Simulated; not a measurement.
Charge is removed step by step from the 6d5/2 level of neutral tennessine, starting from [Rn] 5f14 6d(3/2: 4, 5/2: 6) 7s2 7p5. All-electron calculation, Dirac Kohn-Sham, PBEsol, spin-unpolarised, spherical densities, point nucleus; open shells fill j = l - 1/2 first. Program: a radial shooting solver on a logarithmic mesh with Libxc functionals.

removed (e) = 0: E - E(0) (eV) 0.000; eigenvalue (eV) -27.115; E minus straight line (eV) 0.000
removed (e) = 0.125: E - E(0) (eV) 3.474; eigenvalue (eV) -28.471; E minus straight line (eV) -0.623
removed (e) = 0.25: E - E(0) (eV) 7.119; eigenvalue (eV) -29.858; E minus straight line (eV) -1.074
removed (e) = 0.375: E - E(0) (eV) 10.939; eigenvalue (eV) -31.271; E minus straight line (eV) -1.351
removed (e) = 0.5: E - E(0) (eV) 14.938; eigenvalue (eV) -32.710; E minus straight line (eV) -1.449
removed (e) = 0.625: E - E(0) (eV) 19.118; eigenvalue (eV) -34.173; E minus straight line (eV) -1.366
removed (e) = 0.75: E - E(0) (eV) 23.482; eigenvalue (eV) -35.658; E minus straight line (eV) -1.098
removed (e) = 0.875: E - E(0) (eV) 28.033; eigenvalue (eV) -37.164; E minus straight line (eV) -0.644
removed (e) = 1: E - E(0) (eV) 32.774; eigenvalue (eV) -38.690; E minus straight line (eV) 0.000

Removing the whole electron costs 32.774 eV by Delta-SCF, against 27.115 eV from minus the eigenvalue at the starting occupation. Slater's transition state (half an electron removed) gives 32.710 eV. Integrating minus the eigenvalue over the occupation (Janak's theorem) gives 32.774 eV. The mean slope of the eigenvalue, de/dn, is 11.6 eV per electron.

Run times: 9 timed runs behind this needed 0.26 to 0.27 s of wall time each (median 0.27 s), on one thread (processor not recorded).
